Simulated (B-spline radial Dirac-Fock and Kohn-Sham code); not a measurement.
# Binding energies of Pu in different valence configurations

Model: ΔSCF Dirac-Fock with Breit, self-energy and vacuum polarisation, finite nucleus, configuration average. Program: a radial finite-basis atomic code. No correlation.

Reference: the tabulated ground configuration [Rn] 5f6 7s2, with 1s 121784.0 eV, 4d5/2 807.9 eV, 4f5/2 440.9 eV, 5d5/2 111.0 eV, 6p1/2 33.82 eV, 6p3/2 23.64 eV, Kα1 103725.2 eV, Kβ1 117207.7 eV, Lα1 14277.0 eV, Lβ2 17250.9 eV.

Q: One of these configurations gives the following shifts from the reference, in eV: average energy +1.93, 1s +1.38, 4d5/2 +1.39, 4f5/2 +1.39, 5d5/2 +1.39, 6p1/2 +1.38, 6p3/2 +1.32, Kα1 -0.01, Kβ1 -0.01, Lα1 0.00, Lβ2 0.00. Which?
A. [Rn] 5f5 7s2 7p1
B. [Rn] 5f6 6d1 7s1
C. [Rn] 5f6 7s1 7p1
D. [Rn] 5f5 6d1 7s2
E. [Rn] 5f7 7s1
F. [Rn] 5f4 6d2 7s2
G. [Rn] 5f8
H. [Rn] 5f6 6d2

A: C. The others give [Rn] 5f5 7s2 7p1: 1s +7.74; [Rn] 5f6 6d2: 1s -1.91; [Rn] 5f6 6d1 7s1: 1s -1.15; [Rn] 5f5 6d1 7s2: 1s +4.87; [Rn] 5f4 6d2 7s2: 1s +10.02; [Rn] 5f7 7s1: 1s -5.41; [Rn] 5f8: 1s -8.47.

Values without a named source are computed, but for edge energies of neutral atoms, which are taken from tables.
